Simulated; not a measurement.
Species: Ce4+. Configuration: [Kr] 4d10 5s2 5p5 6s1 (not the ground configuration).

Method: Dirac Kohn-Sham, PBEsol, spin-unpolarised, spherical densities, finite nucleus; open shells fill j = l - 1/2 first; Fermi nuclear charge, rms radius 4.8771 fm; computed with a radial shooting solver on a logarithmic mesh with Libxc functionals.

Energy parts (eV):
part                      energy
total                 -241026.30
kinetic                258564.81
electron-nucleus      -584517.85
Hartree                 90501.83
exchange-correlation    -5575.10

Orbitals (lengths in bohr, moments of r in powers of bohr; r(max) is where P^2 peaks):
orbital  occ.  eigenvalue (eV)   r(max)
1s1/2       2        -40263.08  0.01574
2s1/2       2        -6487.394  0.08925
2p1/2       2        -6128.796  0.06799
2p3/2       4        -5682.577  0.07325
3s1/2       2        -1437.748   0.2550
3p1/2       2        -1285.781   0.2417
3p3/2       4        -1198.119   0.2531
3d3/2       4        -932.0305   0.2034
3d5/2       6        -913.2057   0.2066
4s1/2       2        -330.6750   0.5926
4p1/2       2        -274.0801   0.6015
4p3/2       4        -254.9815   0.6257
4d3/2       4        -161.8137   0.6451
4d5/2       6        -158.4275   0.6529
5s1/2       2         -83.3338    1.336
5p1/2       2         -66.4915    1.438
5p3/2       3         -63.0874    1.495
6s1/2       1         -31.5300    2.891

The highest occupied level is 6s1/2 at -31.530 eV. Summed over all electrons, <r^2> = 41.17 bohr^2, which gives a Langevin (diamagnetic) susceptibility term of -32.6 x 10^-6 cm^3/mol.

The run behind this took 0.12 s of wall time on one thread (processor not recorded).
